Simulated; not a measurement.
Results of a calculation; reference values are marked as such.
All-electron atom: Ne III in [He] 2s2 2p4 (the NIST ground configuration).

Level of theory: scalar-relativistic Kohn-Sham, SCAN, spin-unpolarised, spherical densities, finite nucleus; meta-GGA in the generalised Kohn-Sham scheme; Fermi nuclear charge, rms radius 3.0055 fm (a radial shooting solver on a logarithmic mesh with Libxc functionals).

Energy parts (eV):
| part | energy |
|---|---|
| total | -3445.847 |
| kinetic | 3446.799 |
| electron-nucleus | -7982.495 |
| Hartree | 1393.752 |
| exchange-correlation | -303.904 |

Orbitals (lengths in bohr, moments of r in powers of bohr; <r^-3> diverges for s and p1/2; r(max) is where P^2 peaks; r(90%) holds 90 % of the orbital's charge):
1s: occ. 2; eigenvalue (eV) -888.9316; r(max) 0.1026; r(90%) 0.282
2s: occ. 2; eigenvalue (eV) -80.3969; r(max) 0.6585; r(90%) 1.30
2p: occ. 4; eigenvalue (eV) -55.5013; <r^-3> 14.53; r(max) 0.5852; r(90%) 1.36

The highest occupied level is 2p at -55.501 eV. Summed over all electrons, <r^2> = 5.012 bohr^2, which gives a Langevin (diamagnetic) susceptibility term of -3.97 x 10^-6 cm^3/mol.

Cost: the run behind this took 0.07 s on one thread (processor not recorded).
